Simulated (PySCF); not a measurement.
## A series of related compounds

GIAO PBE0/pcSseg-1 with x2c-TZVPall-2c (s decontracted) on the heavy atoms, X2C, PBE0-D3(BJ)/def2-SVP geometries, gas phase, PySCF. M is the heaviest atom of each compound, L the lightest kind of atom bonded to it; the spin change is spin–orbit less spin-free X2C; one conformer each, equivalent atoms averaged; a dash stands where the basis or a missing run makes a value unusable.

Known, with spin–orbit coupling:
```json
{"compound": "Rh(C5H4Me)(CO)2", "M": "Rh", "σ(M), ppm": "1373", "δ(M), ppm (reference)": "-12805 (Rh(H2O)6(3+))", "L": "C", "σ(L), ppm": "71.6", "spin change at L, ppm": "+0.7", "size of Vzz(M), au": "1.95"}
```

Problem. Fill in the table for: Rh(C5H4NH2)(CO)2; Rh(C5H4SH)(CO)2.

Solution. 
```
        compound   M  σ(M), ppm  δ(M), ppm (reference)  L  σ(L), ppm  spin change at L, ppm  size of Vzz(M), au
Rh(C5H4NH2)(CO)2  Rh       1166  -12600 (Rh(H2O)6(3+))  C       51.2                   +0.5                1.72
 Rh(C5H4SH)(CO)2  Rh       1225  -12659 (Rh(H2O)6(3+))  C       79.8                   +3.2                1.86
```

Run times: 6 timed runs behind this (inputs of 16 to 18 atoms) took 3 to 12 min of wall time each (median 7 min), on one thread of Arm Neoverse V1. The hosts were shared, so the times are rough.
